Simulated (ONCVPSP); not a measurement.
Building the ONCV potential for cadmium (Cd) (PBE, scalar-relativistic).

The input file (ONCVPSP 4.0.1):

```
# ATOM AND REFERENCE CONFIGURATION
# atsym  z   nc   nv     iexc    psfile
  Cd 48.00    9    2        4      upf
#
#   n    l    f
    1    0    2.00
    2    0    2.00
    2    1    6.00
    3    0    2.00
    3    1    6.00
    3    2   10.00
    4    0    2.00
    4    1    6.00
    4    2   10.00
    5    0    1.00
    5    1    1.00
#
# PSEUDOPOTENTIAL AND OPTIMIZATION
# lmax
    1
#
#   l,   rc,      ep,       ncon, nbas, qcut
    0    1.95    0.00    4    9    4.30
    1    2.50    0.00    4    7    3.90
#
# LOCAL POTENTIAL
# lloc, lpopt,  rc(5),   dvloc0
    4    5    1.90    0.00
#
# VANDERBILT-KLEINMAN-BYLANDER PROJECTORs
# l, nproj, debl
    0    2    3.50
    1    2    1.10
#
# MODEL CORE CHARGE
# icmod, fcfact, rcfact
    2    0.50    0.70
#
# LOG DERIVATIVE ANALYSIS
# epsh1, epsh2, depsh
   -2.00    5.00    0.02
#
# OUTPUT GRID
# rlmax, drl
    6.00    0.01
#
# TEST CONFIGURATIONS
# ncnf
    4
# nvcnf
#   n    l    f
    2
    5    0    2.00
    5    1    0.00
#
    2
    5    0    1.00
    5    1    0.00
#
    2
    5    0    1.50
    5    1    0.00
#
    2
    5    0    0.00
    5    1    1.00
#
```

Command:

```bash
oncvpsp.x < Cd.dat > Cd.out
```

Resulting log (shortened: citation, most of the input echo, consistency checks and plot data are left out):

```
ONCVPSP  (Optimized Norm-Conservinng Vanderbilt PSeudopotential)
scalar-relativistic version 4.0.1

#   n    l    f        energy (Ha)
    1    0    2.00    -9.7487644E+02
    2    0    2.00    -1.4479114E+02
    2    1    6.00    -1.2992440E+02
    3    0    2.00    -2.7044124E+01
    3    1    6.00    -2.2167504E+01
    3    2   10.00    -1.4536953E+01
    4    0    2.00    -3.9651906E+00
    4    1    6.00    -2.5340534E+00
    4    2   10.00    -5.0210052E-01
    5    0    1.00    -2.5460979E-01
    5    1    1.00    -7.6292571E-02

Reference configufation results
  iterations    27
  all-electron total energy (Ha)   -5.59448232D+03

Begin loop to  construct optimized pseudo wave functions
and semi-local pseudopoentials for all angular momenta

   Wellstate for l =  0  n =  7
     eigenvalue =   3.2454
     asymptotic potential =   3.7454
     half-point radius =  3.4016

Calculating optimized projector #   1

 for l=   0

    Fraction of norm inside rc  0.204294
    Optimizing pswf for qcut=   4.30 a_B^-1,  ecut=   9.25 Ha
    Residual kinetic energy error=  8.41D-05 Ha
 ERROR pspot:  first pseudo wave function has node,          program will stop
 ERROR pspot: try changing psp parameters for this l
```

The run stopped because the optimised pseudo-wave of the first projector has a node, so the radial equation cannot be inverted for a potential.

The run took about 0.28 s on one core of a shared server CPU.
